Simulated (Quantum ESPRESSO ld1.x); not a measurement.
Species: Pa. Configuration: [Rn] 6d3 7s2 (not the ground configuration). All-electron calculation, scalar-relativistic Kohn-Sham, LDA (Slater exchange, Perdew-Wang correlation), spin-polarised, spherical densities, point nucleus; open shells are filled with parallel spins first. Program: ld1.x of Quantum ESPRESSO 7.5.

Radial electron density D(r) = 4 pi r^2 rho(r):

```
   r/bohr * D(r) (the largest magnitude, 175, reaches the edge; | marks zero)
 0.001046 |      *
  0.00144 |         *
 0.001968 |              *
  0.00271 |                    *
 0.003732 |                           *
 0.005139 |                                  *
 0.007077 |                                       *
 0.009746 |                                        *
  0.01342 |                                     *
  0.01848 |                                   *
  0.02525 |                                         *
  0.03477 |                                                    *
  0.04789 |                                                      *
  0.06595 |                                             *
  0.09082 |                                              *
   0.1251 |                                                    *
   0.1722 |                                      *
   0.2372 |                                 *
    0.324 |                                    *
   0.4463 |                    *
   0.6146 |           *
   0.8463 |        *
    1.165 |   *
    1.605 |  *
     2.21 |*
    3.044 |*
    4.158 *
    5.727 *
    7.886 *
    10.86 *
```

D(r) has 4 maxima, at r = 0.00878, 0.0428, 0.120, 0.297 bohr, and minima at 0.0176, 0.0762, 0.212 bohr, inside which lie 1.85, 10.89, 30.06 electrons.

Run time: the run behind this needed 1.1 s (wall time) on one thread (processor not recorded).
